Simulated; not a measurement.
Basis sets compared for cis-PdBr2(CNMe)2 (C4H6Br2N2Pd). Total charge 0; singlet. Geometry PBE0-D4/def2-SVP. The program on 4 threads of AMD EPYC 9R45 on a shared host; times are rough, and most runs start from earlier orbitals.

Cartesian coordinates in Å:
```
Pd 0.043 1.620 0.434
Br 1.862 3.084 1.161
Br -1.685 3.345 0.565
C -1.443 0.527 -0.136
N -2.377 -0.077 -0.476
C -3.596 -0.658 -0.866
H -4.386 0.108 -0.848
H -3.863 -1.470 -0.176
H -3.511 -1.065 -1.883
C 1.461 0.313 0.361
N 2.359 -0.427 0.340
C 3.547 -1.177 0.374
H 4.380 -0.526 0.676
H 3.757 -1.596 -0.621
H 3.452 -2.001 1.096
```

In the def2 sets Pd takes a core potential; there is no spin–orbit coupling.

Binding counts from free atoms (Pd singlet, Br doublet, C triplet, N quartet, H doublet) in the same basis, without a counterpoise term.

| level | functions | energy (Eh) | HOMO (eV) | LUMO (eV) | binding per atom (eV) | wall time |
| --- | --- | --- | --- | --- | --- | --- |
| PBE-D4/def2-SVP | 209 | -5539.9178 | -5.07 | -2.49 | 4.22 | 1.9 s |
| PBE0-D4/def2-SVP | 209 | -5540.0648 | -6.24 | -1.65 | 4.06 | 3.6 s |

(1) Estimate the rows for PBE-D4/def2-TZVP, PBE0-D4/def2-TZVP (with forces).

Results:

(1) 
```
                          level  functions  energy (Eh)  HOMO (eV)  LUMO (eV)  binding per atom (eV)  wall time
               PBE-D4/def2-TZVP        358   -5540.8716      -5.31      -2.69                   4.18      3.5 s
PBE0-D4/def2-TZVP (with forces)        358   -5541.0140      -6.45      -1.81                   4.02       12 s
```
